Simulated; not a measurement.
The numbers below are computed, except where a source is named.
Ts, 117 electrons, occupied as [Rn] 5f14 6d8 7s2 7p5 6f2 (a chosen configuration; the ground configuration is not known). Code: a radial shooting solver on a logarithmic mesh with Libxc functionals. Model: Dirac Kohn-Sham, LDA (Slater exchange, Perdew-Wang correlation), spin-unpolarised, spherical densities, point nucleus; open shells are shared between the two j in proportion to 2j + 1.

Normalised radial functions P(r) = r R(r) (large component), r in bohr:

```
   r/bohr * 6d3/2, o 7s1/2 (the largest magnitude, 0.971, reaches the edge; | marks zero, & curves that meet)
0.0005125                             * o
0.0007346                             * o
 0.001053                             * o
 0.001509                             *  o
 0.002163                             *  o
   0.0031                             *  o
 0.004444                             * o
  0.00637                             *o
  0.00913                             &
  0.01309                           o |*
  0.01876                         o   | *
  0.02688                          o  |   *
  0.03853                            o|     *
  0.05523                             |   o   *
  0.07917                             |    o*
   0.1135                           o*|
   0.1626                   *  o      |
   0.2331                      *      |o
   0.3341                             |         &
   0.4789                           o |             *
   0.6865               o       *     |
   0.9761  *                          | o
    1.399   *                         |                      o
    2.005                 *           |                     o
    2.874                          *  |        o
     4.12                             * o
    5.905                             &
    8.464                             &
    12.13                             &
    17.39                             &
    24.92                             &
    35.72                             &
```

6d3/2: eigenvalue -50.088 eV, 3 radial nodes at r = 0.108, 0.274, 0.629 bohr, <r> = 1.27 bohr, 90 % of the charge inside 1.84 bohr. 7s1/2: eigenvalue -37.544 eV, 6 radial nodes at r = 0.00880, 0.0403, 0.106, 0.229, 0.460, 0.952 bohr, <r> = 1.78 bohr, 90 % of the charge inside 2.51 bohr.

Time and hardware: the run behind this took 0.36 s on one thread (processor not recorded).
